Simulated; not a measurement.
All-electron atom: Pa19+ in [Xe] 4f14 5d4 (the NIST ground configuration).

Method: Dirac Kohn-Sham, LB94 model potential, spin-unpolarised, spherical densities, finite nucleus; open shells fill j = l - 1/2 first; Fermi nuclear charge, rms radius 5.6995 fm; computed with a radial shooting solver on a logarithmic mesh with Libxc functionals.

Energy parts (eV):
kinetic: 901755.91
electron-nucleus: -1876016.73
Hartree: 247442.66
(The LB94 potential has no energy functional, so no total or exchange-correlation energy is given.)

Orbitals (lengths in bohr, moments of r in powers of bohr; <r^-3> diverges for s and p1/2):
orbital  occ.  eigenvalue (eV)  <r^-3>
1s1/2       2        -113387.1       -
2s1/2       2        -21447.25       -
2p1/2       2        -20724.53       -
2p3/2       4        -17072.68   34150
3s1/2       2        -5703.971       -
3p1/2       2        -5367.515       -
3p3/2       4        -4528.611    8432
3d3/2       4        -3981.745    1502
3d5/2       6        -3810.154    1162
4s1/2       2        -1739.012       -
4p1/2       2        -1586.802       -
4p3/2       4        -1369.336    2205
4d3/2       4        -1122.386   369.9
4d5/2       6        -1081.963   278.5
4f5/2       6        -758.0904   69.19
4f7/2       8        -747.4669   64.86
5s1/2       2        -675.5962       -
5p1/2       2        -614.5937       -
5p3/2       4        -556.9709   591.2
5d3/2       4        -463.0181   90.01
5d5/2       0        -453.2437   68.03

The highest occupied level is 5d3/2 at -463.02 eV. The electron density at the nucleus is 5.728e+06 e/bohr^3. Summed over all electrons, <r^2> = 12.51 bohr^2, which gives a Langevin (diamagnetic) susceptibility term of -9.91 x 10^-6 cm^3/mol. For comparison, the ionisation energy in NIST's Atomic Spectra Database is 460 eV (theoretical). In exact Kohn-Sham theory the highest level is minus the ionisation energy, but local and semilocal functionals leave it too shallow, through self-interaction and a potential that decays too fast; potentials with the right tail come closer. The density falls to 0.001 e/bohr^3 at r = 1.80 bohr.

Beside tabulated values, note that spin-unpolarised runs miss the spin-polarisation part of the exchange energy of open shells.

Cost: the calculation behind this took 0.16 s on one thread (processor not recorded).
